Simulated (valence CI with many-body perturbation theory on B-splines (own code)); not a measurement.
The numbers below are computed, except where a source is named.
Rf LXXII: input, log and results

The program does CI of the valence electrons with many-body perturbation theory for a frozen closed Dirac-Fock core.

Command, and the settings that its task file holds:

```sh
python run_cv.py task.json out
```

```
atom Rf  Z=104  mass_number=267  rms_radius_fm=5.9532
core [Ar] 3d10
valence 4s2 5p3
avg = 1
basis = S
breit = 1
cap = 10000
capref = 1200
cscale = 1
de = 0.0
dress = 0
eps = 2e-08
extrap = 1
h = 0.27
hh = 1
l2 = 3
lcore = 6
maxit = 60
n2 = 5
natural = 1
nlev = 21
nno = [3, 3, 3, 2, 1]
nroot = 26
nsp = [3, 3, 2, 1, 0]
pt2 = 1
qed = 1
rpa = 1
s1 = 1
s2 = 1
s3 = 1
screen = 1
tol = 2e-05
whole = 1
```

(1) What became of the run, and why?

## Answers

(1) It gave no result: the start configuration must fill the lowest shells above the core. The program said: "5p is not the lowest shell of its kind above the core".

Time and hardware: a run of the calculation behind this lasted 0.5 s of wall time on one thread of Arm Neoverse N1. The host was shared with other jobs.
